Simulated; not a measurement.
The gradient vanishes at this geometry of C3H8Si (drawn as C/C=C\[SiH3]) (point group Cs).

```xyz
12

C      1.3114    -0.9982    -0.0102
C      1.0902     0.4641    -0.2854
C     -0.0960     1.0947    -0.2179
Si    -1.7169     0.2754     0.2341
H      2.3647    -1.2821    -0.1291
H      1.0065    -1.2636     1.0153
H      0.7156    -1.6285    -0.6903
H      1.9791     1.0442    -0.5612
H     -0.1132     2.1661    -0.4443
H     -2.0600    -0.8281    -0.7213
H     -2.8183     1.2861     0.2057
H     -1.6631    -0.3303     1.6046
```
Charge 0, spin multiplicity 1.

### Question
Is this stationary point a minimum or a saddle point for PBE/def2-TZVP, restricted as run? Give the evidence from the Hessian.

### Answer
First-order saddle, 158i cm⁻¹. Vibrational wavenumbers (cm⁻¹): 158i, 56, 155, 312, 464, 591, 605, 687, 730, 894, 910, 916 (the lowest ones). The lowest imaginary mode moves mainly H7, H6, H5. Stepping along it and relaxing lowers the energy by 6.24 kJ/mol: the bonds are kept (that point against this one: another conformation, C–C–C–H torsions 0/121/180° against 59/180°), and the point group is then Cs (minimum).
